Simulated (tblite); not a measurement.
Species: CH11GeNSi2.
Atom-mapped SMILES: `[SiH3:1][NH:2][CH2:3][GeH2:4][SiH3:5]` (hydrogens: H6, H7, H8 on Si1; H9 on N2; H10, H11 on C3; H12, H13 on Ge4; H14, H15, H16 on Si5)

Computed with GFN2-xTB (tblite), gas phase: L-BFGS steps from a force-field or distance-geometry start until the largest atomic force falls under 0.01 eV/Å.

Step 37: E = -437.1704 eV
```
atom  x, y, z in Å  |  force x, y, z in eV/Å
Si1    -2.8127   -0.0851    0.4780   -0.011   0.006   0.041
N2     -1.5290    0.5972   -0.4397   -0.013  -0.015   0.050
C3     -0.3617   -0.1315   -0.8607   -0.045   0.008  -0.023
Ge4     1.0046   -0.6281    0.5529   -0.008   0.087  -0.004
Si5     3.0693    0.4875    0.5696    0.003   0.027   0.014
H6     -3.9011    0.8760    0.2988    0.003   0.010  -0.007
H7     -3.0901   -1.3950   -0.1127    0.025   0.037  -0.010
H8     -2.5547   -0.2439    1.9220    0.002  -0.042  -0.040
H9     -1.3207    1.5670   -0.2480    0.034  -0.024  -0.009
H10     0.1325    0.4432   -1.6530    0.067  -0.048   0.016
H11    -0.6984   -1.0671   -1.3126   -0.035   0.008   0.002
H12     0.2996   -0.5038    1.8899    0.006  -0.017  -0.030
H13     1.1820   -2.1292    0.4519   -0.007  -0.037   0.011
H14     4.1782   -0.4538    0.7400   -0.030   0.037  -0.005
H15     3.2819    1.2160   -0.6864   -0.012  -0.020   0.028
H16     3.1128    1.4595    1.6661    0.021  -0.017  -0.035
```

Step 38: E = -437.1713 eV
```
atom  x, y, z in Å  |  force x, y, z in eV/Å
Si1    -2.8165   -0.0856    0.4785   -0.027   0.037  -0.012
N2     -1.5317    0.5975   -0.4371    0.012  -0.018   0.042
C3     -0.3667   -0.1334   -0.8587   -0.003  -0.006  -0.025
Ge4     1.0061   -0.6254    0.5530   -0.002   0.072  -0.034
Si5     3.0721    0.4902    0.5697    0.005   0.009  -0.009
H6     -3.9015    0.8783    0.2942   -0.003   0.011   0.000
H7     -3.0949   -1.3912   -0.1188    0.023   0.018  -0.010
H8     -2.5634   -0.2458    1.9198    0.013  -0.051   0.009
H9     -1.3186    1.5655   -0.2417    0.024  -0.019  -0.008
H10     0.1303    0.4362   -1.6531    0.050  -0.030   0.017
H11    -0.7036   -1.0697   -1.3089   -0.040   0.005   0.015
H12     0.3040   -0.5073    1.8901   -0.007  -0.011  -0.004
H13     1.1891   -2.1266    0.4507   -0.008  -0.027   0.011
H14     4.1794   -0.4538    0.7401   -0.037   0.041  -0.007
H15     3.2879    1.2184   -0.6864   -0.016  -0.025   0.033
H16     3.1203    1.4617    1.6648    0.016  -0.004  -0.017
```

Step 39: E = -437.1720 eV
```
atom  x, y, z in Å  |  force x, y, z in eV/Å
Si1    -2.8199   -0.0853    0.4785   -0.028   0.046  -0.040
N2     -1.5333    0.5973   -0.4345    0.031  -0.012   0.025
C3     -0.3703   -0.1349   -0.8576    0.027  -0.019  -0.015
Ge4     1.0072   -0.6220    0.5523    0.002   0.028  -0.043
Si5     3.0743    0.4925    0.5697   -0.003  -0.005  -0.019
H6     -3.9022    0.8805    0.2909   -0.011   0.014   0.005
H7     -3.0977   -1.3881   -0.1234    0.018   0.004  -0.012
H8     -2.5694   -0.2481    1.9181    0.017  -0.053   0.038
H9     -1.3166    1.5639   -0.2370    0.017  -0.011  -0.005
H10     0.1294    0.4308   -1.6530    0.030  -0.015   0.011
H11    -0.7078   -1.0717   -1.3057   -0.042   0.000   0.019
H12     0.3073   -0.5105    1.8901   -0.015  -0.003   0.010
H13     1.1941   -2.1253    0.4503   -0.008   0.001   0.009
H14     4.1794   -0.4534    0.7400   -0.031   0.034  -0.006
H15     3.2920    1.2198   -0.6858   -0.017  -0.019   0.022
H16     3.1261    1.4633    1.6634    0.012   0.010   0.001
```

**Question.** Estimate the geometry and energy of step 40. (The exact step hangs on the optimiser's Hessian estimate; all steps are aligned on step 39, rigid shifts and turns removed.)

**Answer.** E = -437.1725 eV, largest force 0.067 eV/Å
```
atom  x, y, z in Å  |  force x, y, z in eV/Å
Si1    -2.8231   -0.0843    0.4777   -0.016   0.036  -0.039
N2     -1.5339    0.5970   -0.4322    0.041  -0.003   0.008
C3     -0.3729   -0.1365   -0.8569    0.042  -0.024  -0.001
Ge4     1.0079   -0.6185    0.5509    0.003  -0.023  -0.029
Si5     3.0756    0.4946    0.5694   -0.017  -0.011  -0.015
H6     -3.9031    0.8828    0.2887   -0.019   0.021   0.007
H7     -3.0994   -1.3854   -0.1276    0.013  -0.002  -0.014
H8     -2.5730   -0.2511    1.9167    0.013  -0.051   0.042
H9     -1.3140    1.5622   -0.2327    0.013   0.000  -0.002
H10     0.1295    0.4260   -1.6526    0.012  -0.002  -0.002
H11    -0.7119   -1.0737   -1.3027   -0.040  -0.006   0.017
H12     0.3097   -0.5132    1.8901   -0.016   0.005   0.012
H13     1.1980   -2.1239    0.4504   -0.008   0.029   0.005
H14     4.1776   -0.4532    0.7397   -0.015   0.021  -0.004
H15     3.2947    1.2208   -0.6851   -0.014  -0.008   0.002
H16     3.1308    1.4652    1.6622    0.009   0.019   0.013
```

The energy changes by -0.0006 eV. The first-order estimate −F·Δx gives -0.0008 eV and the mean of the old and new forces, exact on a quadratic surface, -0.0006 eV. The step makes an angle of 71° with the force vector and moves no atom by more than 0.005 Å.

The cost below is that of the whole relaxation. The run took 1.8 s wall on Arm Neoverse N1, one thread, shared host.
